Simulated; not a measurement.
`FC([SiH3])[SiH2]S` + H–F → `F[SiH2]C(F)[SiH3]` + H₂S  (ligand exchange at the Si–S bond)

Program: an electronic-structure code. Geometries: PBE0-D4/def2-TZVP. ΔE: electronic, gas phase. CBS: MP2 limit from def2 TZ/QZ plus the TZ coupled-cluster correction, frozen cores. This one scheme is used for every species. DFT in def2-TZVPP. B3LYP here is the variant with VWN-RPA as its local correlation; programs differ in this. Each species was taken in one conformer, which may not be the lowest.

Q: Is it downhill or uphill in electronic energy at CCSD(T)/CBS, and by how much? (Best estimate.)

A: the program gave: Downhill: ΔE = -0.70 eV.

Q: What do these levels give: r2SCAN-D4, B3LYP-D4, ωB97X-V, B2PLYP, r2SCAN, PBE0, B3LYP, MP2/def2-TZVPP, HF/def2-QZVPP, MP2/def2-QZVPP, SCS-MP2/def2-QZVPP, HF/CBS(def2)? (An estimate is asked.)

A: The calculation gave: r2SCAN-D4 -0.72, B3LYP-D4 -0.76, ωB97X-V -0.76, B2PLYP -0.81, r2SCAN -0.74, PBE0 -0.66, B3LYP -0.86, MP2/def2-TZVPP -0.69, HF/def2-QZVPP -1.02, MP2/def2-QZVPP -0.68, SCS-MP2/def2-QZVPP -0.77, HF/CBS(def2) -1.03 eV.

Largest T1 diagnostic among the species: 0.012.

In def2-TZVPP, CCSD(T) changes the Hartree–Fock value by +0.26 eV (the triples alone add +0.05 eV) and MP2 changes it by +0.31 eV. The D4 term adds +0.09 eV with B3LYP and +0.05 eV with PBE0; it sums over pairs of atoms, weighted by their polarisabilities, and B3LYP, whose exchange is more repulsive, gets the larger term.

Wall-clock times of runs on species here (2 to 12 atoms): PBE0-D4/def2-TZVPP single point (4 runs), 0.15 to 3.3 s each; CCSD(T)/def2-TZVPP single point (4 runs), 0.25 s to 3.3 min each. They ran on 2 to 4 threads of Arm Neoverse V1 or Intel Xeon 6975P-C (where recorded). Some hosts were shared, and the program was a development build.
